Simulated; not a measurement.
The numbers below are computed, except where a source is named.
Au3+, configuration [Xe] 4f14 5d7 6p1 (not the ground configuration). Code: a radial shooting solver on a logarithmic mesh with Libxc functionals. Model: scalar-relativistic Kohn-Sham, HCTH/407, spin-unpolarised, spherical densities, point nucleus.

Radial electron density D(r) = 4 pi r^2 rho(r):

```
   r/bohr * D(r) (the largest magnitude, 145, reaches the edge; | marks zero)
 0.003542 |                    *
 0.004838 |                           *
  0.00661 |                                  *
  0.00903 |                                       *
  0.01244 |                                        *
  0.01699 |                                      *
  0.02321 |                                    *
  0.03171 |                                          *
  0.04332 |                                                     *
  0.05918 |                                                      *
  0.08085 |                                             *
   0.1104 |                                             *
   0.1509 |                                                   *
   0.2078 |                                    *
   0.2839 |                            *
   0.3878 |                                 *
   0.5298 |                     *
   0.7238 |          *
   0.9889 |       *
    1.351 |   *
    1.846 |*
    2.521 *
    3.472 *
    4.744 *
     6.48 *
```

D(r) has 4 maxima, at r = 0.0112, 0.0521, 0.145, 0.376 bohr, and minima at 0.0218, 0.0934, 0.266 bohr, inside which lie 1.89, 11.05, 30.06 electrons.

The calculation behind this needed 0.25 s (wall time) on one thread (processor not recorded).
